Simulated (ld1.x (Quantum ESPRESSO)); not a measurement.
# Logarithmic derivatives: Ca, PAW

ld1.x (Quantum ESPRESSO) 7.5 input, shortened:

```
&input
   title='Ca', zed=20., rel=1, dft='PBE', iswitch=3,
   config='[Ar] 3d0 4s2 4p0'
 /
 &inputp
   pseudotype=3, lpaw=.true., tm=.true., lloc=-1, rcloc=2.50,
   nlcc=.true., new_core_ps=.true., rcore=1.95,
   which_augfun='PSQ', rmatch_augfun_nc=.true.
 /
6
3S  1  0   2.00   0.00  1.55  2.00  0.0
4S  2  0   2.00   0.00  1.55  2.00  0.0
3P  2  1   6.00   0.00  1.85  2.05  0.0
4P  3  1   0.00   0.00  1.85  2.05  0.0
3D  3  2   0.00   0.00  2.05  2.75  0.0
3D  3  2   0.00   1.95  2.05  2.75  0.0
 &test
   configts(1)='3s2 3p6 3d0 4s2 4p0'
 /
```

The phase is arctan(r·u′/u) with u = r·R(r), unwrapped; energies in Ry, scanned from -5 to 5 Ry. A pole is an energy at which the radial function vanishes at the test radius. The pseudo phase is shifted by a multiple of π to meet the all-electron one at the reference energy, and phase errors are pseudo minus all-electron; the curves can meet again beyond the range given. Levels narrower than the energy grid can be missing from the lists of poles.

```json
{"channel": "s", "radius (bohr)": "3.00", "reference energy (Ry)": "-0.28", "poles, all-electron": "-3.44, 1.82", "poles, pseudo": "-3.44, 1.75", "unbroken range about the reference energy with phases within 0.05 rad": "below 3.0", "phase error 1 Ry above the reference energy (rad)": "-0.003"}
{"channel": "p", "radius (bohr)": "3.00", "reference energy (Ry)": "-0.10", "poles, all-electron": "-2.00, 2.58", "poles, pseudo": "-2.00, 2.53", "unbroken range about the reference energy with phases within 0.05 rad": "below 4.1", "phase error 1 Ry above the reference energy (rad)": "-0.003"}
{"channel": "d", "radius (bohr)": "3.00", "reference energy (Ry)": "-0.14", "poles, all-electron": "0.16, 3.73", "poles, pseudo": "0.16, 3.56", "unbroken range about the reference energy with phases within 0.05 rad": "below 4.0", "phase error 1 Ry above the reference energy (rad)": "+0.002"}
```

Phases in the d channel:

```
E (Ry)  all-electron  pseudo
 -5.00         1.422   1.423
 -4.48         1.414   1.415
 -3.96         1.403   1.405
 -3.44         1.391   1.393
 -2.92         1.376   1.378
 -2.40         1.355   1.358
 -1.88         1.326   1.329
 -1.36         1.279   1.282
 -0.84         1.179   1.181
 -0.32         0.577   0.580
  0.20        -1.604  -1.602
  0.72        -1.870  -1.868
  1.24        -2.237  -2.236
  1.76        -3.561  -3.562
  2.28        -4.359  -4.360
  2.80        -4.566  -4.570
  3.32        -4.661  -4.674
  3.84        -4.724  -4.759
  4.36        -4.779  -4.891
  4.88        -4.840  -5.735
```

Timing: the run behind this took 2.2 s on one thread (processor not recorded).
